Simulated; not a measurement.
# One step, two centres

1,2-elimination, with the central atom changed down its group and all else kept; in the first member these bonds form or tighten: H–O; these break or loosen: B–O, H–S.

Gas-phase electronic energies, without zero-point energy, by CCSD(T) at an estimated basis limit (MP2 extrapolated from triple and quadruple zeta, plus CCSD(T) − MP2 in triple zeta); the program, def2-TZVPP and QZVPP, frozen cores, on PBE0-D4/def2-TZVP structures. Extrapolation: Hartree–Fock as exp(−7.88 √X), correlation as X^−2.97. All energies, in eV, count from the reactant; the end structure is reached by relaxing down from the saddle. Brackets give SMILES, or, where every atom is bracketed, only which atoms are joined. Steps whose reference was doubtful or whose search ended elsewhere are left out.

| reactants | products | saddle | end structure |
| --- | --- | --- | --- |
| CH₅BOS ([CH3][O][BH][SH]) | CH₄O ([CH3][OH]) + BHS ([BH][S]), still joined by a dative B–O bond | ? | 1.546 |
| CH₅GaOS ([CH3][O][GaH][SH]) | CH₄O ([CH3][OH]) + GaHS ([S][GaH]), still joined by a dative Ga–O bond | 1.191 | 0.667 |

(1) What is the height of the saddle for CH₅BOS ([CH3][O][BH][SH])? (Judge from chemistry; the value comes from the calculation.)

No T1 diagnostic of these runs exceeds 0.016. The filled d shells of Ga are correlated in sets not built for that, so values that involve them are less sure.

For scale, one of the runs: CCSD(T)/def2-TZVPP, 222 basis functions, launched by `dft run in.yaml --threads 4 --pin off --events-out ev --progress --plain --max-ram 9574MiB`. The run took 2.3 min on 4 CPU threads of an Intel Xeon (shared host), with 3.4 GiB of host memory at its peak.

## Answers

(1) Computed: 1.883 eV relative to the reactant, the higher of the two.
